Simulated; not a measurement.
## Redistribution: C4H9Br + C3H9N → C4H11N + C3H7Br

Species: C4H9Br (1-bromobutane) `CCCCBr`, singlet; C3H9N (propylamine) `CCCN`, singlet; C4H11N `CCCCN`, singlet; C3H7Br (1-bromopropane) `CCCBr`, singlet. The partners trade Br for NH2; both sit on C, so the bond types are kept.

Shapes, held fixed at every level: PBE0-D4/def2-TZVP. Flexible molecules stand in one conformer, not always the lowest. Programs: an electronic-structure code. Electronic energies: no zero-point or thermal term.

```csv
level,kind,ΔE (kJ/mol),less CCSD(T)/def2-TZVPP
HF/def2-TZVPP,Hartree–Fock,+2.9,+1.6
PBE-D4/def2-TZVPP,GGA,+2.2,+0.9
B3LYP-D4/def2-TZVPP,global hybrid,+1.3,0.0
PBE0-D4/def2-TZVPP,global hybrid,+1.7,+0.4
B2PLYP/def2-TZVPP,double hybrid,+2.3,+1.0
CCSD/def2-TZVPP,coupled cluster or CI,+1.4,+0.1
CCSD(T)/def2-TZVPP,coupled cluster or CI,+1.3,0.0
```

The highest level, CCSD(T)/def2-TZVPP, gives ΔE = +1.3 kJ/mol; the levels span +1.3 to +2.9. That is about zero within the method's error. The column of differences is taken from that level and isn't an error. No measured value is set beside it here. Relativity is left out for Br unless named. Correlated rows may include outer-core shells of Br, which these sets cover unevenly.

Run times: 23 timed runs behind this (inputs of 11 to 16 atoms) took 1.8 s to 3.4 min of wall time each (median 4.7 s), on 1 to 4 threads of various AMD EPYC, Arm Neoverse and Intel Xeon processors, plus one NVIDIA H100 GPU for 6 of the runs. The hosts and some GPUs were shared with other jobs. The program was a development build.
